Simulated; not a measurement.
The numbers below are computed, except where a source is named.
Q: The mean radii <r> (bohr) of the occupied orbitals of an atom or ion are listed with their occupations. Code: a radial shooting solver on a logarithmic mesh with Libxc functionals. Model: non-relativistic Kohn-Sham, LDA (Slater exchange, Perdew-Wang correlation), spin-unpolarised, spherical densities, point nucleus.

orbital  occ.      <r>
1s          2  0.01662
2s          2  0.06919
2p          6  0.05833
3s          2   0.1654
3p          6   0.1560
3d          5   0.1342

Name the element and its charge.

A: Z = 91, protactinium, charge +68: Pa68+ in [Ar] 3d5. The 1s radius gives Z: for a bare nucleus <r> = 1.5/Z, 0.01648 bohr for Z = 91, and screening makes it slightly larger (0.01662 here). The occupations add up to 23, and the charge is Z minus that.

Cost: the calculation behind this needed 0.05 s (wall time) on one thread (processor not recorded).
